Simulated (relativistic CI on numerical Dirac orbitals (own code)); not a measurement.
**Level scheme of Md⁵²⁺**

Calculated at this level of theory: Dirac-Coulomb-Breit CI, orbitals from a KLI potential per configuration, a model potential for QED, unscaled Slater integrals (own radial code, finite nucleus).

Configuration list (outside the closed core [Ar] 3d10): 4s²4p⁶4d¹⁰4f³, 4s²4p⁶4d⁹4f⁴, 4s²4p⁶4d¹⁰4f²5s, 4s²4p⁵4d¹⁰4f⁴, 4s²4p⁶4d¹⁰4f²5p, 4s²4p⁶4d¹⁰4f5s², 4s4p⁶4d¹⁰4f⁴, 4s²4p⁶4d⁹4f³5s, 4s²4p⁶4d¹⁰4f5s5p, 4s²4p⁶4d¹⁰4f²5d, 4s²4p⁶4d⁹4f²5s², 4s²4p⁶4d¹⁰4f²6s, 4s4p⁶4d¹⁰4f²5s². Levels of other configurations are missing.

```csv
No.,Configuration,Term,J,E (eV),%,Next component (%),jj configuration (%)
41,4s²4p⁶4d¹⁰4f³,²F°,7/2,100.996,64,21 ²G°,4f7/2^3 (91)
42,4s²4p⁶4d⁹4f⁴,⁴H,9/2,343.345,22,14 ²H,4d5/2^5 4f5/2^4 (95)
43,4s²4p⁶4d⁹4f⁴,⁴H,7/2,345.556,21,19 ⁴G,4d5/2^5 4f5/2^4 (90)
44,4s²4p⁶4d⁹4f⁴,⁴I,11/2,348.381,20,16 ²I,4d5/2^5 4f5/2^4 (93)
45,4s²4p⁶4d⁹4f⁴,⁶H,5/2,348.822,23,23 ⁴G,4d5/2^5 4f5/2^4 (90)
46,4s²4p⁶4d⁹4f⁴,⁶G,3/2,350.187,38,31 ⁴F,4d5/2^5 4f5/2^4 (89)
47,4s²4p⁶4d⁹4f⁴,⁴P,1/2,351.478,36,19 ⁴D,4d5/2^5 4f5/2^4 (94)
48,4s²4p⁶4d⁹4f⁴,⁴D,3/2,352.977,19,16 ⁴F,4d5/2^5 4f5/2^4 (90)
49,4s²4p⁶4d⁹4f⁴,⁴L,13/2,353.457,20,20 ²K,4d5/2^5 4f5/2^4 (93)
50,4s²4p⁶4d⁹4f⁴,⁴D,5/2,354.280,17,16 ⁴F,4d5/2^5 4f5/2^4 (94)
51,4s²4p⁶4d⁹4f⁴,⁴H,9/2,356.858,17,17 ²G,4d5/2^5 4f5/2^4 (91)
52,4s²4p⁶4d⁹4f⁴,⁴F,7/2,360.981,16,16 ⁴G,4d5/2^5 4f5/2^4 (92)
53,4s²4p⁶4d⁹4f⁴,⁶I,11/2,363.430,26,22 ⁴H,4d5/2^5 4f5/2^3 4f7/2 (92)
54,4s²4p⁶4d⁹4f⁴,⁶H,9/2,366.558,22,16 ⁴F,4d5/2^5 4f5/2^3 4f7/2 (89)
55,4s²4p⁶4d⁹4f⁴,⁶K,13/2,366.781,25,23 ⁶I,4d5/2^5 4f5/2^3 4f7/2 (90)
56,4s²4p⁶4d⁹4f⁴,⁴I,9/2,367.875,31,15 ²H,4d5/2^5 4f5/2^3 4f7/2 (95)
57,4s²4p⁶4d⁹4f⁴,⁶P,3/2,368.516,31,24 ⁶D,4d5/2^5 4f5/2^3 4f7/2 (93)
58,4s²4p⁶4d⁹4f⁴,⁶F,7/2,368.885,20,20 ⁴F,4d5/2^5 4f5/2^3 4f7/2 (90)
59,4s²4p⁶4d⁹4f⁴,⁶F,5/2,369.052,27,19 ⁶D,4d5/2^5 4f5/2^3 4f7/2 (93)
60,4s²4p⁶4d⁹4f⁴,⁴K,15/2,369.891,21,19 ⁶L,4d5/2^5 4f5/2^3 4f7/2 (92)
61,4s²4p⁶4d⁹4f⁴,⁴H,7/2,370.288,24,21 ⁶G,4d5/2^5 4f5/2^3 4f7/2 (93)
62,4s²4p⁶4d⁹4f⁴,⁴G,5/2,370.553,24,23 ⁶H,4d5/2^5 4f5/2^3 4f7/2 (89)
63,4s²4p⁶4d⁹4f⁴,²I,13/2,371.566,18,18 ⁴I,4d5/2^5 4f5/2^3 4f7/2 (92)
64,4s²4p⁶4d⁹4f⁴,⁴K,11/2,371.751,37,12 ²I,4d5/2^5 4f5/2^3 4f7/2 (96)
65,4s²4p⁶4d⁹4f⁴,⁴H,7/2,372.261,34,20 ²G,4d5/2^5 4f5/2^3 4f7/2 (94)
66,4s²4p⁶4d⁹4f⁴,⁴L,17/2,372.621,25,19 ⁴M,4d5/2^5 4f5/2^3 4f7/2 (92)
67,4s²4p⁶4d⁹4f⁴,⁴M,19/2,373.186,25,19 ²M,4d5/2^5 4f5/2^3 4f7/2 (96)
68,4s²4p⁶4d⁹4f⁴,⁴D,5/2,373.466,23,16 ⁶G,4d5/2^5 4f5/2^3 4f7/2 (56)
69,4s²4p⁶4d⁹4f⁴,²N,21/2,373.621,30,21 ⁴M,4d5/2^5 4f5/2^3 4f7/2 (98)
70,4s²4p⁶4d⁹4f⁴,²F,5/2,373.842,19,19 ⁶G,4d5/2^5 4f5/2^3 4f7/2 (62)
71,4s²4p⁶4d⁹4f⁴,⁴G,11/2,374.090,19,14 ⁴I,4d5/2^5 4f5/2^3 4f7/2 (91)
72,4s²4p⁶4d⁹4f⁴,⁴L,15/2,374.102,27,20 ⁴K,4d5/2^5 4f5/2^3 4f7/2 (94)
73,4s²4p⁶4d⁹4f⁴,⁴D,1/2,374.178,30,26 ⁶F,4d5/2^5 4f5/2^3 4f7/2 (95)
74,4s²4p⁶4d⁹4f⁴,⁴L,13/2,374.307,27,24 ²K,4d5/2^5 4f5/2^3 4f7/2 (94)
75,4s²4p⁶4d⁹4f⁴,⁴D,7/2,374.437,25,21 ⁶D,4d5/2^5 4f5/2^3 4f7/2 (93)
76,4s²4p⁶4d⁹4f⁴,²H,9/2,374.469,24,23 ⁴I,4d5/2^5 4f5/2^3 4f7/2 (93)
77,4s²4p⁶4d⁹4f⁴,²D,3/2,374.625,20,18 ⁴D,4d5/2^5 4f5/2^3 4f7/2 (91)
78,4s²4p⁶4d⁹4f⁴,⁴I,15/2,374.851,22,18 ²K,4d5/2^5 4f5/2^3 4f7/2 (91)
79,4s²4p⁶4d⁹4f⁴,⁶G,7/2,375.189,17,16 ⁴F,4d5/2^5 4f5/2^3 4f7/2 (91)
80,4s²4p⁶4d⁹4f⁴,⁴H,11/2,375.309,20,18 ⁴I,4d5/2^5 4f5/2^3 4f7/2 (89)
81,4s²4p⁶4d⁹4f⁴,⁴D,5/2,376.114,16,16 ²F,4d5/2^5 4f5/2^3 4f7/2 (72)
82,4s²4p⁶4d⁹4f⁴,⁴D,3/2,376.228,22,20 ²D,4d5/2^5 4f5/2^3 4f7/2 (95)
83,4s²4p⁶4d⁹4f⁴,⁴H,13/2,376.787,19,19 ⁴L,4d5/2^5 4f5/2^3 4f7/2 (94)
84,4s²4p⁶4d⁹4f⁴,⁴H,11/2,377.234,19,18 ⁴I,4d5/2^5 4f5/2^3 4f7/2 (95)
85,4s²4p⁶4d⁹4f⁴,⁴H,9/2,377.260,22,17 ⁴I,4d5/2^5 4f5/2^3 4f7/2 (91)
86,4s²4p⁶4d⁹4f⁴,²F,5/2,377.616,18,15 ⁴G,4d5/2^5 4f5/2^3 4f7/2 (90)
87,4s²4p⁶4d⁹4f⁴,⁴F,9/2,377.687,33,27 ⁶D,4d5/2^5 4f5/2^3 4f7/2 (89)
88,4s²4p⁶4d⁹4f⁴,⁴D,1/2,377.687,44,19 ²P,4d5/2^5 4f5/2^3 4f7/2 (97)
89,4s²4p⁶4d⁹4f⁴,²L,17/2,378.226,26,21 ⁴K,4d5/2^5 4f5/2^3 4f7/2 (92)
90,4s²4p⁶4d⁹4f⁴,⁶D,3/2,379.225,33,20 ⁴D,4d5/2^5 4f5/2^3 4f7/2 (91)
91,4s²4p⁶4d⁹4f⁴,⁴G,7/2,379.486,23,19 ²G,4d5/2^5 4f5/2^3 4f7/2 (96)
92,4s²4p⁶4d⁹4f⁴,⁴G,11/2,379.844,28,17 ²H,4d5/2^5 4f5/2^3 4f7/2 (91)
93,4s²4p⁶4d⁹4f⁴,⁴L,13/2,379.882,24,17 ²K,4d5/2^5 4f5/2^3 4f7/2 (92)
94,4s²4p⁶4d⁹4f⁴,⁶D,1/2,379.988,41,26 ⁴D,4d5/2^5 4f5/2^3 4f7/2 (90)
95,4s²4p⁶4d⁹4f⁴,²M,17/2,380.754,34,21 ²L,4d5/2^5 4f5/2^3 4f7/2 (93)
96,4s²4p⁶4d⁹4f⁴,⁴I,15/2,380.824,26,21 ²K,4d5/2^5 4f5/2^3 4f7/2 (89)
97,4s²4p⁶4d⁹4f⁴,⁴D,3/2,380.977,19,19 ²D,4d5/2^5 4f5/2^3 4f7/2 (89)
98,4s²4p⁶4d⁹4f⁴,⁴G,5/2,381.022,21,18 ⁴F,4d5/2^5 4f5/2^3 4f7/2 (96)
99,4s²4p⁶4d⁹4f⁴,⁴H,13/2,381.211,33,21 ²I,4d5/2^5 4f5/2^3 4f7/2 (94)
100,4s²4p⁶4d⁹4f⁴,⁴F,9/2,381.803,22,22 ²G,4d5/2^5 4f5/2^3 4f7/2 (88)
101,4s²4p⁶4d⁹4f⁴,⁴H,7/2,381.969,20,17 ²G,4d5/2^5 4f5/2^3 4f7/2 (91)
102,4s²4p⁶4d⁹4f⁴,²F,5/2,382.453,17,17 ²D,4d5/2^5 4f5/2^3 4f7/2 (94)
103,4s²4p⁶4d⁹4f⁴,⁴I,11/2,382.623,28,24 ²I,4d5/2^5 4f5/2^3 4f7/2 (95)
104,4s²4p⁶4d⁹4f⁴,²M,19/2,382.696,30,22 ²N,4d5/2^5 4f5/2^3 4f7/2 (91)
105,4s²4p⁶4d⁹4f⁴,⁴G,9/2,382.698,21,17 ²G,4d5/2^5 4f5/2^3 4f7/2 (93)
106,4s²4p⁶4d⁹4f⁴,⁴I,9/2,383.381,27,16 ²H,4d5/2^5 4f5/2^3 4f7/2 (93)
107,4s²4p⁶4d⁹4f⁴,²L,15/2,383.684,34,20 ²K,4d5/2^5 4f5/2^3 4f7/2 (93)
108,4s²4p⁶4d⁹4f⁴,⁴K,13/2,384.028,17,15 ²I,4d5/2^5 4f5/2^3 4f7/2 (80)
109,4s²4p⁶4d⁹4f⁴,⁴F,3/2,384.281,29,23 ²D,4d5/2^5 4f5/2^3 4f7/2 (89)
110,4s²4p⁶4d⁹4f⁴,⁴H,7/2,384.374,19,19 ⁴D,4d5/2^5 4f5/2^3 4f7/2 (92)
```

Energies count from the lowest computed level; ° marks odd parity. Filled j subshells are mostly left out of the jj labels.

The mean weight of the leading LS term, summed over parents, in these 70 levels is 25 %, and that of the leading jj configuration (from the same eigenvectors) 91 %, so jj coupling describes them better and the LS labels are nominal.

At this charge energies of transitions that change n are usually good to better than 1 %, and those within a shell (Δn = 0) to a few per cent.

LS names give the leading component of a level, which can be under half, so a name can repeat, a term be missing and a line seem to break the LS rules.

The run behind this took 4.2 s of wall time on one thread (processor not recorded).
